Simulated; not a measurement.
Trial structure: MnO, multiplicity 6.

```xyz
2

Mn    -0.0272     0.0185    -0.9191
O      0.0272    -0.0185     0.9191
```
Charge 0, spin multiplicity 6.

Method: r2SCAN/def2-TZVP, unrestricted as run.

After 6 energy evaluations the energy has fallen by 14.1 kcal/mol and the intended bonds are there. The end point (C∞v): minimum.

Final geometry:
```xyz
2

Mn    -0.0239     0.0163    -0.8087
O      0.0239    -0.0163     0.8087
```

No other multiplicity that converged ends lower. At the end point <S²> = 8.83. Bonds are judged by distance (1.2 times the sum of covalent radii, 1.32 for bridging hydrogen, 1.5 where pieces are held stiffly; atoms across a flat four-ring of two O, N, S or halogen bridges, and doubly bridged s-block atoms, are not joined).
